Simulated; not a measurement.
**Nudged elastic band run: F2GeH4**

The input (input.yaml):

```yaml
crystal:
  periodic: [false, false, false]
  atoms:
    - { symbol: Ge, position_ang: [0.200868, 0.000169, -0.074293] }
    - { symbol: H, position_ang: [0.342185, 0.000414, 1.473902] }
    - { symbol: F, position_ang: [1.86439, -0.000124, -0.673084] }
    - { symbol: H, position_ang: [-0.440194, 1.298018, -0.613688] }
    - { symbol: H, position_ang: [-0.440462, -1.297735, -0.613248] }
    - { symbol: F, position_ang: [-2.347202, -1.3e-05, 1.172943] }
    - { symbol: H, position_ang: [-1.943284, -0.00073, 2.017368] }
basis:
  gaussian: { orbitals: def2-SVP }
hamiltonian:
  xc: pbe
neb:
  order_check: false
  images: 9
  f_tol: 0.03
  max_iterations: 60
  final_atoms:
    - { symbol: Ge, position_ang: [-0.47619179, 0.00020054, -0.88911688] }
    - { symbol: H, position_ang: [-0.02199788, -0.00040269, 2.91991822] }
    - { symbol: F, position_ang: [0.47631165, 8.728e-05, 0.584179] }
    - { symbol: H, position_ang: [-0.20640916, 1.33345054, -1.61768888] }
    - { symbol: H, position_ang: [-0.20680435, -1.33315046, -1.6176515] }
    - { symbol: F, position_ang: [-2.14251499, 0.00045241, -0.3611012] }
    - { symbol: H, position_ang: [-0.18609249, -0.0006386, 3.67136123] }
  initial_path:
    images:
      - { positions_ang: [[0.200868, 0.000169, -0.074293], [0.342185, 0.000414, 1.473902], [1.86439, -0.000124, -0.673084], [-0.440194, 1.298018, -0.613688], [-0.440462, -1.297735, -0.613248], [-2.347202, -1.3e-05, 1.172943], [-1.943284, -0.00073, 2.017368]] }
      - { positions_ang: [[0.1626398, 0.00013542, -0.05738367], [0.26594619, 0.00033118, 1.5610473], [1.81306294, -9.81e-05, -0.64013253], [-0.49351424, 1.29137432, -0.59585054], [-0.49372735, -1.29114808, -0.59549883], [-2.25469528, -1.121e-05, 1.05558456], [-1.76341107, -0.00058452, 1.96213371]] }
      - { positions_ang: [[0.12441161, 0.00010184, -0.04047434], [0.18970737, 0.00024836, 1.6481926], [1.76173588, -7.221e-05, -0.60718106], [-0.54683448, 1.28473063, -0.57801308], [-0.54699269, -1.28456117, -0.57774966], [-2.16218855, -9.43e-06, 0.93822612], [-1.58353813, -0.00043903, 1.90689942]] }
      - { positions_ang: [[0.08618341, 6.826e-05, -0.02356501], [0.11346856, 0.00016554, 1.7353379], [1.71040882, -4.631e-05, -0.57422959], [-0.60015472, 1.27808695, -0.56017562], [-0.60025804, -1.27797425, -0.56000049], [-2.06968183, -7.64e-06, 0.82086769], [-1.4036652, -0.00029355, 1.85166513]] }
      - { positions_ang: [[0.04795522, 3.468e-05, -0.00665568], [0.03722975, 8.271e-05, 1.82248319], [1.65908176, -2.041e-05, -0.54127812], [-0.65347496, 1.27144326, -0.54233816], [-0.65352339, -1.27138734, -0.54225132], [-1.97717511, -5.85e-06, 0.70350925], [-1.22379227, -0.00014806, 1.79643084]] }
      - { positions_ang: [[0.00972702, 1.1e-06, 0.01025365], [-0.03900907, -1.1e-07, 1.90962849], [1.6077547, 5.48e-06, -0.50832666], [-0.70679519, 1.26479958, -0.5245007], [-0.70678873, -1.26480042, -0.52450215], [-1.88466839, -4.06e-06, 0.58615081], [-1.04391934, -2.58e-06, 1.74119655]] }
      - { positions_ang: [[-0.08745674, 4.099e-05, -0.16962046], [-0.03560683, -8.063e-05, 2.11168644], [1.38146609, 2.184e-05, -0.28982552], [-0.60671799, 1.27852977, -0.74313833], [-0.60679186, -1.27847043, -0.74313202], [-1.93623771, 8.723e-05, 0.39670041], [-0.87235397, -0.00012978, 2.12722949]] }
      - { positions_ang: [[-0.18464051, 8.088e-05, -0.34949456], [-0.03220459, -0.00016114, 2.31374438], [1.15517748, 3.82e-05, -0.07132439], [-0.50664078, 1.29225996, -0.96177597], [-0.50679498, -1.29214044, -0.96176189], [-1.98780703, 0.00017852, 0.20725001], [-0.7007886, -0.00025699, 2.51326242]] }
      - { positions_ang: [[-0.28182427, 0.00012076, -0.52936867], [-0.02880235, -0.00024166, 2.51580233], [0.92888887, 5.456e-05, 0.14717674], [-0.40656357, 1.30599015, -1.1804136], [-0.4067981, -1.30581044, -1.18039176], [-2.03937635, 0.00026982, 0.0177996], [-0.52922323, -0.00038419, 2.89929536]] }
      - { positions_ang: [[-0.37900803, 0.00016065, -0.70924278], [-0.02540012, -0.00032218, 2.71786028], [0.70260026, 7.092e-05, 0.36567787], [-0.30648636, 1.31972035, -1.39905124], [-0.30680123, -1.31948045, -1.39902163], [-2.09094567, 0.00036111, -0.1716508], [-0.35765786, -0.0005114, 3.2853283]] }
      - { positions_ang: [[-0.47619179, 0.00020054, -0.88911688], [-0.02199788, -0.00040269, 2.91991822], [0.47631165, 8.728e-05, 0.584179], [-0.20640916, 1.33345054, -1.61768888], [-0.20680435, -1.33315046, -1.6176515], [-2.14251499, 0.00045241, -0.3611012], [-0.18609249, -0.0006386, 3.67136123]] }
```

Launched with:

```bash
$ dft run input.yaml --threads 1 --pin off --max-ram 2048MiB --backend cpu --events-out ev --progress --plain --runs-dir out
```

Output, in part (warnings, iteration lines, the closing report on the highest movable image, with atoms numbered from 0):

```
NEB end point (image 0): max|allowed force component| = 1.246e-2 eV/Å (the criterion of neb.relax_end_points is 1.000e-2)
NEB end point (image 10): max|allowed force component| = 2.978e-2 eV/Å (the criterion of neb.relax_end_points is 1.000e-2)
NEB iter   1: max|band force component| = 3.374e1 eV/Å  barrier→ = 5.4823 eV  barrier← = 5.9950 eV  Δτ_max = 0.2000 Å  (268 SCF iters)
NEB iter   2: max|band force component| = 1.129e1 eV/Å  barrier→ = 1.6876 eV  barrier← = 2.2002 eV  Δτ_max = 0.2000 Å  (289 SCF iters)
NEB iter   3: max|band force component| = 5.180e0 eV/Å  barrier→ = 1.1003 eV  barrier← = 1.6130 eV  Δτ_max = 0.2000 Å  (277 SCF iters)
NEB iter   4: max|band force component| = 1.806e0 eV/Å  barrier→ = 1.3200 eV  barrier← = 1.8326 eV  Δτ_max = 0.2000 Å  (271 SCF iters)
NEB iter   5: max|band force component| = 1.617e0 eV/Å  barrier→ = 1.0912 eV  barrier← = 1.6039 eV  Δτ_max = 0.1994 Å  (245 SCF iters)
NEB iter   6: max|band force component| = 3.379e0 eV/Å  barrier→ = 1.2768 eV  barrier← = 1.7895 eV  Δτ_max = 0.0994 Å  (250 SCF iters)
NEB iter   7: max|band force component| = 1.972e0 eV/Å  barrier→ = 1.1508 eV  barrier← = 1.6634 eV  Δτ_max = 0.1001 Å  (239 SCF iters)
NEB iter   8: max|band force component| = 1.027e0 eV/Å  barrier→ = 0.9503 eV  barrier← = 1.4629 eV  Δτ_max = 0.2000 Å  (240 SCF iters)
NEB iter   9: max|band force component| = 7.308e-1 eV/Å  barrier→ = 0.7361 eV  barrier← = 1.2488 eV  Δτ_max = 0.0929 Å  (243 SCF iters)
NEB iter  10: max|band force component| = 1.186e0 eV/Å  barrier→ = 0.7336 eV  barrier← = 1.2463 eV  CI = image 2  Δτ_max = 0.2000 Å  (233 SCF iters)
NEB iter  11: max|band force component| = 1.317e0 eV/Å  barrier→ = 1.1244 eV  barrier← = 1.6370 eV  CI = image 2  Δτ_max = 0.1000 Å  (237 SCF iters)
NEB iter  12: max|band force component| = 4.301e-1 eV/Å  barrier→ = 1.0870 eV  barrier← = 1.5997 eV  CI = image 2  Δτ_max = 0.0925 Å  (226 SCF iters)
NEB iter  13: max|band force component| = 1.476e-1 eV/Å  barrier→ = 1.0827 eV  barrier← = 1.5954 eV  CI = image 2  Δτ_max = 0.0112 Å  (232 SCF iters)
NEB iter  14: max|band force component| = 5.670e-2 eV/Å  barrier→ = 1.0815 eV  barrier← = 1.5942 eV  CI = image 2  Δτ_max = 0.0287 Å  (215 SCF iters)
NEB iter  15: max|band force component| = 2.645e-2 eV/Å  barrier→ = 1.0814 eV  barrier← = 1.5941 eV  CI = image 2  Δτ_max = 0.0000 Å  (422 SCF iters)
Total energy: -61990.99707299 eV, -2278.1271234254 hartree
Atom 0 at    -0.267161     0.002681    -0.100086 Å, force    -0.017409     0.001839    -0.013199 eV/Å
Atom 1 at     0.039241    -0.026962     1.707456 Å, force     0.004682     0.002948     0.011768 eV/Å
Atom 2 at     1.511204     0.013223    -0.092585 Å, force     0.000078    -0.002366     0.003416 eV/Å
Atom 3 at    -0.580113     1.366082    -0.741320 Å, force     0.002793     0.000464     0.000122 eV/Å
Atom 4 at    -0.577514    -1.371185    -0.719190 Å, force     0.000632     0.000176    -0.002011 eV/Å
Atom 5 at    -1.984763     0.024077     0.967638 Å, force     0.027767    -0.004764     0.006652 eV/Å
Atom 6 at    -0.904593    -0.007918     1.667988 Å, force    -0.018543     0.001704    -0.006747 eV/Å
Dipole moment:    -0.104577    -0.008144    -0.065945 e Å
```

The forces met the threshold. A vibrational analysis at the climbing image gives one clearly imaginary mode, 899i cm⁻¹: a first-order saddle point. The orbitals stay closed-shell, which can raise the energy where a bond breaks towards radicals; this wasn't checked here.

Final band (atoms are numbered from 1 in the order of the input):

```tsv
image	path coordinate (Å)	energy (eV)	Ge1–H2 (Å)	F6–H7 (Å)	Ge1–F6 (Å)
0	0.00	0.00	1.55	0.94	2.84
1	0.80	0.11	1.58	0.96	2.57
2	1.59	1.08	1.83	1.29	2.02
3	2.19	0.40	2.24	1.74	1.82
4	2.79	-0.14	2.70	2.01	1.77
5	3.39	-0.41	3.17	2.30	1.76
6	3.99	-0.49	3.77	2.40	1.75
7	4.59	-0.49	4.25	2.88	1.75
8	5.19	-0.49	3.72	3.20	1.75
9	5.79	-0.51	3.60	3.83	1.75
10	6.39	-0.51	3.84	4.48	1.75
```

Run time: 4.2 min on 1 thread of Arm Neoverse V1, with other jobs on the host, peak memory 0.14 GiB.
